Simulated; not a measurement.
Results of a calculation; reference values are marked as such.
The seaborgium ion Sg10+, 96 electrons, occupied as [Rn] 5f10. Level of theory: scalar-relativistic Kohn-Sham, LB94 model potential, spin-polarised, spherical densities, finite nucleus; open shells are filled with parallel spins first (spin-orbit coupling, left out, can overturn this in heavy ions); Fermi nuclear charge, rms radius 5.97 fm (estimated from 0.836 A^(1/3) + 0.57 fm) (a radial shooting solver on a logarithmic mesh with Libxc functionals).

X-ray form factor f0, the Fourier transform of the density (f0(0) = 96):

| sin(theta)/lambda (1/angstrom) | f0 (electrons) |
|---|---|
| 0.05 | 95.453 |
| 0.1 | 93.859 |
| 0.15 | 91.347 |
| 0.2 | 88.108 |
| 0.25 | 84.366 |
| 0.3 | 80.344 |
| 0.4 | 72.225 |
| 0.5 | 64.825 |
| 0.6 | 58.533 |
| 0.8 | 48.913 |
| 1 | 41.937 |
| 1.25 | 35.413 |
| 1.5 | 30.344 |
| 2 | 22.530 |

The run behind this took 0.41 s on one thread (processor not recorded).
